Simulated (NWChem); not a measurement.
|  | SMILES | formula | geometry optimised at |
|---|---|---|---|
| A | [SiH2]1OC[SiH2]1 | CH6OSi2 | B3LYP/6-31G* (spherical d) |
| B | O([Si][SiH3])C | CH6OSi2, singlet | B3LYP/6-31G* (spherical d) |
| C | CC=C=C | C4H6 | PBE0/def2-SVP |
| D | O=C([SiH3])[SiH3] | CH6OSi2 | B3LYP/6-31G* (spherical d) |

Question: Rank by dipole moment, lowest first, as NWChem gives it at r2SCAN/def2-SVP. Flexible species stand in one conformer each, which need not be the lowest.

Answer: C (0.47 D), A (1.42 D), D (1.72 D), B (2.20 D)
